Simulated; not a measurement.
Results of a calculation; reference values are marked as such.
Question: Successive ionisation energies (eV) of one element, from differences of total energies of ions in their ground configurations, starting at charge 71: 5888.4, 9315.2, 9508.4, 9703.1, 9899.2, 10096.7, 10295.6, 10495.9. Code: a radial shooting solver on a logarithmic mesh with Libxc functionals. Model: Dirac Kohn-Sham, PBEsol, spin-unpolarised, spherical densities, point nucleus; open shells are shared between the two j in proportion to 2j + 1. Which element is it?

Answer: Fermium (Z = 100). The first species listed is Fm71+ in [Ar] 3d10 4s1, the last Fm78+ in [Ar] 3d4.

Time and hardware: 9 timed runs behind this took 0.08 to 3.3 s of wall time each (median 0.08 s), on one thread (processor not recorded).
